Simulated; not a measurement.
Species: Mc. Configuration: [Rn] 5f14 6d10 7s2 7p1 7d2 (a chosen configuration; the ground configuration is not known). All-electron calculation, Dirac Kohn-Sham, LDA (Slater exchange, Perdew-Wang correlation), spin-unpolarised, spherical densities, point nucleus; open shells are shared between the two j in proportion to 2j + 1. Program: a radial shooting solver on a logarithmic mesh with Libxc functionals.

Spin-orbit splittings of the eigenvalues, e(l+1/2) - e(l-1/2), with zeta = 2 splitting/(2l+1) and mean radii in bohr:

shell,occ.,splitting (eV),zeta (eV),<r> j=l-1/2,<r> j=l+1/2
2p,6,12740,8497,0.02919,0.04326
3p,6,3100,2067,0.09341,0.1185
3d,10,505.2,202.1,0.1008,0.1075
4p,6,891.7,594.4,0.2130,0.2586
4d,10,137.9,55.17,0.2496,0.2613
4f,14,40.95,11.70,0.2402,0.2457
5p,6,261.5,174.3,0.4344,0.5226
5d,10,35.82,14.33,0.5491,0.5744
5f,14,7.940,2.269,0.6507,0.6660
6p,6,58.36,38.91,0.9126,1.136
6d,10,5.026,2.010,1.410,1.506
7p,1,6.653,4.435,2.350,3.141
7d,2,0.1543,0.06172,6.105,6.523

The calculation behind this needed 0.35 s on one thread of Arm Neoverse N1. The host was shared with other jobs.
